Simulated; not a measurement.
Reactions of BClH4N2 (`NB(N)Cl`).

Calculated with an electronic-structure code (gas phase, PBE0-D4/def2-TZVP geometries, no zero-point term in ΔE). CBS: MP2 limit from def2 TZ/QZ plus the TZ coupled-cluster correction, frozen cores. This one scheme is used for every species. DFT in def2-TZVPP. For Br, Ge outer-core shells are correlated without core-valence functions, which leaves a few kJ/mol of doubt a bond. Scalar relativity is left out up to krypton. Each species was taken in one conformer, which may not be the lowest.

```json
{"reaction": "`NB(N)Cl` + H–F → `NB(F)Cl` + NH₃", "CCSD(T)/CBS(def2) (kcal/mol)": "-9.1"}
{"reaction": "`NB(N)Cl` + `CCC(C)CO` → `NB(Cl)CO` + `CCC(C)N`", "CCSD(T)/CBS(def2) (kcal/mol)": "29.5"}
{"reaction": "`NB(N)Cl` + H₂ → `NBN` + HCl", "CCSD(T)/CBS(def2) (kcal/mol)": "15.5"}
{"reaction": "`NB(N)Cl` + HBr → `NB(N)Br` + HCl", "CCSD(T)/CBS(def2) (kcal/mol)": "1.1"}
{"reaction": "`NB(N)Cl` + `C=C(N)CF` → `NB(F)Cl` + `C=C(N)CN`", "CCSD(T)/CBS(def2) (kcal/mol)": "?"}
{"reaction": "`NB(N)Cl` + `BO` → `BOB(N)Cl` + NH₃", "CCSD(T)/CBS(def2) (kcal/mol)": "?"}
{"reaction": "`NB(N)Cl` + CH₃OH → `COB(N)N` + HCl", "CCSD(T)/CBS(def2) (kcal/mol)": "-4.0"}
{"reaction": "`NB(N)Cl` + H₂ → `NBCl` + NH₃", "CCSD(T)/CBS(def2) (kcal/mol)": "?"}
{"reaction": "`NB(N)Cl` + `[CH3][Ge]([CH3])([CH3])[Br]` → `NB(N)Br` + `[CH3][Ge]([CH3])([CH3])[Cl]`", "CCSD(T)/CBS(def2) (kcal/mol)": "3.6"}
{"reaction": "`NB(N)Cl` + HBr → `NB(Cl)Br` + NH₃", "CCSD(T)/CBS(def2) (kcal/mol)": "3.7"}
```

(1) Fill in the missing values. (Best estimate.)

Largest T1 diagnostic: 0.014, for `BO`.

## Answers

(1) Computed: `NB(N)Cl` + `C=C(N)CF` → `NB(F)Cl` + `C=C(N)CN`: -13.3 kcal/mol; `NB(N)Cl` + `BO` → `BOB(N)Cl` + NH₃: -1.5 kcal/mol; `NB(N)Cl` + H₂ → `NBCl` + NH₃: +15.2 kcal/mol.

Wall-clock times of runs on species here (2 to 18 atoms): PBE0-D4/def2-TZVPP single point (22 runs), 0.05 to 5.5 s each on 2 to 4 threads, plus one NVIDIA H100 GPU for 3 of the runs; PBE0-D4/def2-TZVP vibrational analysis (19 runs), 0.15 s to 4 min each on 2 to 4 threads, plus one NVIDIA H100 GPU for 2 of the runs. They ran on various AMD EPYC, Arm Neoverse and Intel Xeon processors (where recorded). Some hosts and some GPUs were shared with other jobs. The program was a development build.
